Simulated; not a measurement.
Abstraction of Cl: GeH(GeH3)Cl2 + C2H5Si2 → GeH(GeH3)Cl + C2H5ClSi2

Species: GeH(GeH3)Cl2, singlet; C2H5Si2 `[SiH2]C#C[SiH3]`, doublet; GeH(GeH3)Cl, doublet; C2H5ClSi2 `[SiH3]C#C[SiH2]Cl`, singlet. A radical takes Cl: the energy is the difference in strength between the Ge–Cl bond broken and the Si–Cl bond made.

Shapes, held fixed at every level: PBE0-D4/def2-TZVP. Programs: an electronic-structure code. Electronic energies: no zero-point or thermal term.

```
                level                    kind  ΔE (kJ/mol) core time (sum over the molecules)
     SPW92/def2-TZVPP                     LDA        -48.6                               21 s
    PBE-D4/def2-TZVPP                     GGA        -48.3                               42 s
  B3LYP-D4/def2-TZVPP           global hybrid        -54.8                               82 s
   PBE0-D4/def2-TZVPP           global hybrid        -49.9                               65 s
r2SCAN0-D4/def2-TZVPP           global hybrid        -50.8                            1.8 min
   wB97X-V/def2-TZVPP  range-separated hybrid        -56.0                            2.5 min
    B2PLYP/def2-TZVPP           double hybrid        -57.3                               98 s
```

B2PLYP/def2-TZVPP gives ΔE = -57.3 kJ/mol; the levels span -57.3 to -48.3. The median of the levels is -50.8. No measured value is set beside it here. Spin contamination: C2H5Si2 (⟨S²⟩ up to 0.88). Open shells run unrestricted. Relativity is left out for Ge. Outer-core shells of Ge are correlated, in sets that cover them unevenly. Core time is wall time times threads, on shared x86 and Arm servers, and rough.

Run times: 30 timed runs behind this (inputs of 7 to 10 atoms) needed 1.1 s to 1.9 min of wall time each (median 5.8 s), on 2 to 4 threads of Arm Neoverse V1 or Intel Xeon Platinum 8488C (where recorded). Some hosts were shared with other jobs. The program was a development build.
